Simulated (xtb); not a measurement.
xtb was given this input for dimethylsilylene in its triplet state (the ground state is a singlet):
```
$ xtb mol.xyz --gfn 1 --uhf 2 --gbsa chcl3 --json

# file mol.xyz
9

Si    -0.22557279     0.10048843     0.54354598
C      0.80815630     1.43062728    -0.36562619
H      0.89963295     2.32514890     0.24010217
H      0.33915249     1.70441352    -1.30816930
H      1.80852352     1.06063375    -0.57935784
C     -0.50782834    -1.56441774    -0.35805176
H      0.44090874    -2.05191612    -0.57148623
H     -1.02846229    -1.40813635    -1.30029770
H     -1.10370406    -2.23423906     0.25163281
```

Problem. Predict the dipole moment from GFN1-xTB with GBSA(chcl3) in xtb.

Solution. 1.17 D

Problem. What total energy does GFN1-xTB with GBSA(chcl3) give?

Solution. -9.134921 Ha

Problem. Estimate the Mulliken charges (not CM5) in atom order that GFN1-xTB with GBSA(chcl3) returns for this input.

Solution. Si1 -0.04, C2 -0.14, H3 0.05, H4 0.05, H5 0.05, C6 -0.14, H7 0.05, H8 0.05, H9 0.05
